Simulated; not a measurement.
`C[S][Zn][F]` + HCl → `C[S][Zn][Cl]` + H–F at 500 K and 1 bar (ligand exchange at a Zn–F bond).

Gas-phase electronic energies from the program, PBE0-D4/def2-TZVP geometries. CCSD(T)/CBS is the MP2 limit (def2-TZVPP, def2-QZVPP) plus CCSD(T) − MP2 in def2-TZVPP, frozen cores. This one scheme is used for every species. Scalar relativity is left out up to krypton. One conformer a species, not always the lowest.

| species | CCSD(T)/CBS energy (Eh) | H − E (kJ/mol) | S (J/(mol·K)) |
| --- | --- | --- | --- |
| `C[S][Zn][F]` | -2315.86770 | 145.0 | 384.8 |
| HCl | -460.38127 | 32.5 | 201.9 |
| `C[S][Zn][Cl]` | -2675.87800 | 144.2 | 398.2 |
| H–F | -100.39570 | 39.4 | 188.7 |

H − E and S are ideal-gas, rigid-rotor, harmonic terms from PBE0-D4/def2-TZVP, for one conformer and one mirror image of each species. 1 Eh = 2625.50 kJ/mol, R = 8.31446 J/(mol·K).

Q: By hand: ΔE, ΔH, ΔS and ΔG.

A: ΔE = (-2675.87800) + (-100.39570) − (-2315.86770) − (-460.38127) = -0.02473 Eh = -64.9 kJ/mol. Δ(H − E) = 144.2 + 39.4 − 145.0 − 32.5 = 6.1, so ΔH = -58.8 kJ/mol. ΔS = 398.2 + 188.7 − 384.8 − 201.9 = 0.2 J/(mol·K). ΔG = -58.8 − 500 × (0.2)/1000 = -58.9 kJ/mol.

Q: By hand: the equilibrium constant, and the temperature at which ΔG would vanish if ΔH and ΔS stayed fixed.

A: log₁₀ K = −ΔG/(RT ln 10) = 6.2. ΔH and −TΔS have one sign here, so there is no such temperature.

The number of gas molecules stays the same, so ΔS is small and ΔH decides. A doubt of 5 kJ/mol in ΔE shifts log₁₀ K by 0.5 here. Other conformers and mirror images would add mixing entropy, several J/(mol·K) or more a flexible species. These are equilibria of isolated gas molecules and say nothing of rates. Largest T1 diagnostic: 0.015 (customary marks: 0.02 for closed shells, 0.045 for open ones).

ΔS is within the doubt of such terms, so its sign, and with it that verdict, could turn.

Wall times of runs on species here (2 to 7 atoms): CCSD(T)/def2-TZVPP single point (2 runs), 0.25 s each on 2 threads; CCSD(T)/def2-QZVPP single point (2 runs), 0.75 to 0.95 s each on 2 threads; PBE0-D4/def2-TZVPP single point (4 runs), 0.15 to 2.2 s each on 2 to 4 threads; PBE0-D4/def2-TZVP relaxation (4 runs), 0.65 to 31 s each on 2 to 4 threads; PBE0-D4/def2-TZVP vibrational analysis (4 runs), 1.2 to 71 s each on 2 to 4 threads. They ran on Arm Neoverse V2 or Intel Xeon 6975P-C (where recorded). Some hosts were shared with other jobs. The program was a development build.
